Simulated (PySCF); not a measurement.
**Computed structure and properties of [Yb(NC)3(NH3)]−**

System: [Yb(NC)3(NH3)]− (singlet); start: displaced along the imaginary mode (C3). Method: PySCF 2.14.0, RKS PBE0, Yb def2-SVP with ECP28, N def2-SVP, C def2-SVP, H def2-SVP; non-relativistic Hamiltonian with scalar-relativistic core potentials where named; density fitting; no spin-orbit coupling.

Input of the relaxation:

```python
mol = gto.M(atom='''
Yb     0.09285    -0.09285     0.09285
N      1.10960     1.74260     1.11349
C      1.44267     2.82208     1.44771
N     -1.74260    -1.11349     1.10960
C     -2.82208    -1.44771     1.44267
N      1.11349    -1.10960    -1.74260
C      1.44771    -1.44267    -2.82208
N     -1.35360     1.35360    -1.35360
H     -1.77947     2.13302    -0.79411
H     -0.79411     1.77947    -2.13302
H     -2.13302     0.79411    -1.77947''',
    basis={'Yb': 'def2-SVP', 'N': 'def2-SVP', 'C': 'def2-SVP', 'H': 'def2-SVP'},
    ecp={'Yb': 'def2-SVP'},
    charge=-1, spin=0)
mf = dft.RKS(mol, xc='PBE0')
mf.grids.atom_grid = (50, 194)  # f atoms: unpruned, at least (60, 302)
mf = mf.density_fit()  # fitting sets: Yb def2-universal-JKFIT, N def2-universal-JKFIT, C def2-universal-JKFIT, H def2-universal-JKFIT
mf.conv_tol = 1e-08; mf.max_cycle = 55
mf.kernel(dm0)  # dm0: converged density of the start geometry
# quasi-Newton relaxation in Cartesian coordinates to a largest gradient under 0.00045 Eh/bohr, steps kept in the point group
```

Run from Python with OMP_NUM_THREADS=4; the lines above give its settings. Where DIIS fails, smearing, a level shift and second-order steps follow.
It took 3.1 min on 4 threads of Intel(R) Xeon(R) 6975P-C (Granite Rapids), with other jobs on the host, from the converged density of the start.

Course of the relaxation:

```csv
step,energy above end (eV),largest force component within the symmetry (eV/Å)
0,0.0902,0.881
1,0.0306,0.071
2,0.0295,0.023
3,0.0285,0.109
4,0.0276,0.142
5,0.0244,0.163
6,0.0201,0.084
7,0.0179,0.097
15,0.0028,0.062
16,0.0020,0.152
17,0.0012,0.088
18,0.0006,0.028
19,0.0001,0.069
20,0.0000,0.023
```
(The steps between are left out.)

Relaxed geometry (C3, nearly C3v):

```xyz
11

Yb    0.1115   -0.1115    0.1115
N     1.0439    1.7434    1.1806
C     1.3025    2.8526    1.4814
N    -1.7434   -1.1806    1.0439
C    -2.8526   -1.4814    1.3025
N     1.1806   -1.0439   -1.7434
C     1.4814   -1.3025   -2.8526
N    -1.3293    1.3293   -1.3293
H    -1.2023    2.3141   -1.0969
H    -1.0969    1.2023   -2.3141
H    -2.3141    1.0969   -1.2023
```

```
     contact      Å
 Yb1–N2 (NC)  2.335
 Yb1–N4 (NC)  2.335
 Yb1–N6 (NC)  2.335
Yb1–N8 (NH3)  2.496
```

On the finer grid (75, 302):

The HOMO is -1.16 eV. The LUMO is 2.72 eV. The dipole about the centre of mass is 2.76 D and the set of Mulliken populations of Yb1 outside the core potential is s 4.32, p 12.42, d 10.45, f 13.97. The D3(BJ) dispersion energy (not in the energies) is -0.263 eV.

| atom | Mulliken (e) | Löwdin (e) | spin (e) |
| --- | --- | --- | --- |
| Yb1 | 0.83 | 0.12 | 0.00 |
| N2 | -0.34 | -0.18 | 0.00 |
| C3 | -0.32 | -0.29 | 0.00 |
| N4 | -0.34 | -0.18 | 0.00 |
| C5 | -0.32 | -0.29 | 0.00 |
| N6 | -0.34 | -0.18 | 0.00 |
| C7 | -0.32 | -0.29 | 0.00 |
| N8 | -0.29 | 0.01 | 0.00 |
| H9 | 0.15 | 0.09 | 0.00 |
| H10 | 0.15 | 0.09 | 0.00 |
| H11 | 0.15 | 0.09 | 0.00 |

On the grid (50, 194), as all that follows. Harmonic modes: 2 unstable but soft, so probably a saddle point, though modes this soft are near the noise (counted below −25 cm⁻¹); lowest -43 cm⁻¹ (negative: unstable), highest 3639 cm⁻¹, zero-point energy 1.526 eV.

Taking off one NC (charge -1, singlet; the rest: singlet) in vacuum, both parts rigid, costs 3.53 eV; the small basis without counterpoise inflates it.

Rigid scan of NC along the line from its metal, all other atoms held (where the atom bridges, its other bond changes as well):

distance to N2 (Å), energy (eV) and a bar:
```
     2.04      0.501 ########
     2.14      0.192 ###
     2.24      0.041 #
     2.34      0.000 
     2.44      0.032 #
     2.54      0.111 ##
     2.74      0.346 ######
     3.04      0.760 #############
     3.44      1.276 #####################
     3.94      1.785 ##############################
```

Taking off one NH3 (charge 0, singlet; the rest: singlet) in vacuum, both parts rigid, costs 1.05 eV; the small basis without counterpoise inflates it.

Rigid scan of NH3 along the line from its metal, all other atoms held (where the atom bridges, its other bond changes as well):

(distance to N8 (Å), energy (eV)): (2.20, 0.296), (2.30, 0.111), (2.40, 0.023), (2.50, 0.000), (2.60, 0.019), (2.70, 0.065), (2.90, 0.196), (3.20, 0.409), (3.60, 0.639), (4.10, 0.827)

One start shape was tried, so this needn't be the lowest isomer.
